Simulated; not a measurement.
Coupled-cluster diagnostics for Cu(CO)F (CuCOF).

Geometry of the singlet (B3LYP-D4/def2-TZVP):

Cartesian coordinates in Å:
```
Cu 0.7254 -0.0149 0.1317
C -1.0346 0.0212 -0.1865
O -2.1438 0.0451 -0.3873
F 2.4530 -0.0513 0.4421
```

Correlated methods freeze 12 core orbitals.

**Question.** Estimate the CCSD(T) correlation energy, the shares of MP2 and (T), T1 and the reference's ⟨S²⟩ for: charge 0, singlet, own geometry in def2-TZVPP; charge 1, doublet, vertical in def2-TZVPP; and the rough time on 4 threads of Intel Xeon Platinum 8259CL on a shared host.

**Answer.** 
```tsv
state	basis	correlation (eV)	MP2 share (%)	(T) share (%)	T1	⟨S²⟩ (pure)	wall time
charge 0, singlet, own geometry	def2-TZVPP	-30.923	103.3	4.6	0.030	0.00 (0.00)	15 s
charge 1, doublet, vertical	def2-TZVPP	-28.126	98.8	3.9	0.038	0.75 (0.75)	56 s
```
Customary marks for T1 are 0.02 (closed shells), 0.045 (open shells) and about 0.05 (3d metals). T1 exceeds 0.02 in 2 of 2 rows and 0.045 in 0; the higher it lies, the less the single-reference result can be trusted.
